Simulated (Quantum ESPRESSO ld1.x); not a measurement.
The numbers below are computed, except where a source is named.
Species: Rn4+. Configuration: [Hg] 6p2.

Level of theory: scalar-relativistic Kohn-Sham, LDA (Slater exchange, Perdew-Wang correlation), spin-polarised, spherical densities, point nucleus; open shells are filled with parallel spins first (ld1.x of Quantum ESPRESSO 7.5).

Energy parts (hartree):
part                      energy
total                 -23540.627
kinetic                27010.811
electron-nucleus      -58962.188
Hartree                 8816.729
exchange-correlation    -405.979

Orbitals (lengths in bohr, moments of r in powers of bohr; r(max) is where P^2 peaks; r(90%) holds 90 % of the orbital's charge):
orbital,occ.,eigenvalue (hartree),<r>,r(max),r(90%)
1s up,1,-3624.29,0.01504,0.0091,0.0277
1s down,1,-3624.29,0.01504,0.0091,0.0277
2s up,1,-661.342,0.06325,0.054,0.0985
2s down,1,-661.340,0.06325,0.054,0.0985
2p up,3,-561.017,0.05801,0.045,0.0948
2p down,3,-561.015,0.05801,0.045,0.0948
3s up,1,-163.405,0.1632,0.150,0.240
3s down,1,-163.403,0.1632,0.150,0.240
3p up,3,-135.053,0.1660,0.152,0.248
3p down,3,-135.051,0.1660,0.152,0.248
3d up,5,-107.908,0.1506,0.124,0.233
3d down,5,-107.907,0.1506,0.124,0.233
4s up,1,-40.1576,0.3568,0.337,0.511
4s down,1,-40.1552,0.3568,0.337,0.511
4p up,3,-30.8764,0.3819,0.357,0.552
4p down,3,-30.8738,0.3819,0.357,0.552
4d up,5,-20.6966,0.3989,0.363,0.592
4d down,5,-20.6938,0.3989,0.363,0.592
4f up,7,-9.59323,0.4071,0.319,0.639
4f down,7,-9.59024,0.4070,0.319,0.639
5s up,1,-9.02546,0.7676,0.716,1.09
5s down,1,-9.01913,0.7674,0.716,1.09
5p up,3,-6.30252,0.8693,0.801,1.24
5p down,3,-6.29517,0.8685,0.801,1.24
5d up,5,-3.29765,1.068,0.932,1.57
5d down,5,-3.28328,1.063,0.932,1.56
6s up,1,-2.31463,1.744,1.61,2.47
6s down,1,-2.26209,1.735,1.59,2.46
6p up,2,-1.68323,2.080,1.90,2.95
6p down,0,-1.62331,2.083,1.90,2.97
7s up,0,-0.95023,3.470,3.35,4.84
5f up,0,-0.93702,2.065,1.63,3.25
7s down,0,-0.92322,3.538,3.41,4.93
5f down,0,-0.88960,2.067,1.58,3.29

The highest occupied level is 6p up at -45.803 eV. Spin moment in Bohr magnetons: 2.

Timing: the calculation behind this took 1 s of wall time on one thread (processor not recorded).
